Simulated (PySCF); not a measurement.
An unknown is described by computed data only.

Formula: CH8InN.

* 13C NMR: chemical shifts (computed TMS as zero) by class: 32.9 (1 C) ppm [GIAO KT2/pcSseg-1 (def2-TZVP on In)]
* Polarisability: 67.8 au [CAM-B3LYP/def2-SVPD]
* Valence photoelectron: vertical ionisation energy: 9.62 eV [ΔSCF CAM-B3LYP/def2-SVPD]
* 1H NMR: chemical shifts (computed TMS as zero) by class: 5.18 (3 H), 2.63 (3 H), 1.20 (2 H) ppm [GIAO KT2/pcSseg-1 (def2-TZVP on In)]
* Triplet: lowest triplet excitation (Tamm–Dancoff): 5.65 eV [TDA CAM-B3LYP/def2-SVPD]
* NMR, other nuclei: isotropic shieldings of nuclei other than C and H, by class: 230 (1 N) ppm [GIAO KT2/pcSseg-1 (def2-TZVP on In)]
* Rotational structure: rotational constants A, B, C: 19.593, 2.446, 2.324 GHz [PBE0-D3(BJ)/def2-SVP]
* Dipole: 4.72 D [CAM-B3LYP/def2-SVPD]

Electronic properties: PySCF, gas phase, density fitting. Levels stand in brackets. Geometry: PBE0-D3(BJ)/def2-SVP; no solvent, vibrations or thermal averaging. Atoms past krypton carry effective core potentials; spin–orbit coupling is left out. NMR values are class means; diastereotopic atoms form classes of their own.

Q: Give a SMILES that accounts for the data.

A: The one carbon: carbon bonded to N and 3 H (32.9 ppm). Hydrogen classes from least to most shielded: 3 H on an indium bonded to N and 3 H (5.18 ppm), 3 H on a carbon bonded to N and 3 H (2.63 ppm), 2 H on a nitrogen bonded to C, In and 2 H (1.20 ppm). The other shieldings belong to: 230 ppm, nitrogen bonded to C, In and 2 H. The optimised geometry has point group Cs and is an asymmetric top. Structure: In(NH2Me)H3, `[H][In]([H])([H])<-[NH2]C`. Computed isomers that give other values at the same levels: `[CH3][InH2-][NH3+]` (rotational constant A: 7.070 GHz; this holds for the one conformer computed). The assignments are read from this structure; whether some other isomer fits the data as well wasn't checked. NMR values of atoms bound to In lack the spin–orbit term that these neighbours bring.

Wall-clock times with 11 atoms in the input: KT2/pcSseg-1 In:def2-TZVP NMR shielding, 19 s; PBE0-D3(BJ)/def2-SVP geometry optimisation (2 runs), 22 to 31 s each; TDDFT CAM-B3LYP/def2-SVPD, 51 s. They ran on one thread of Arm Neoverse V2 (where recorded). This isn't a like-for-like benchmark. Some hosts were shared with other jobs.
